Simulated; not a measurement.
Q: Coherent X-ray form factor from a spherical all-electron density. All-electron calculation, scalar-relativistic Kohn-Sham, exchange-only LDA, spin-polarised, spherical densities, point nucleus. Program: a radial shooting solver on a logarithmic mesh with Libxc functionals.

| sin(theta)/lambda (1/angstrom) | f0 (electrons) |
|---|---|
| 0.05 | 79.730 |
| 0.1 | 78.931 |
| 0.15 | 77.638 |
| 0.2 | 75.907 |
| 0.25 | 73.807 |
| 0.3 | 71.418 |
| 0.4 | 66.097 |
| 0.5 | 60.548 |
| 0.6 | 55.222 |
| 0.8 | 46.120 |
| 1 | 39.215 |
| 1.25 | 32.761 |
| 1.5 | 27.706 |
| 2 | 20.204 |

The species is in the configuration that NIST lists as its ground one. Which atom or ion scatters so?

A: The fermium ion Fm20+, [Hg]. Extrapolating in s^2 from the first two rows gives f0(0) = 80.0, near the electron count 80; among species with that count, the fall with angle is slower the higher Z, and the table is that of Z = 100; from so few rows the species is fixed only to a neighbour or two.

The calculation behind this took 0.34 s of wall time on one thread (processor not recorded).
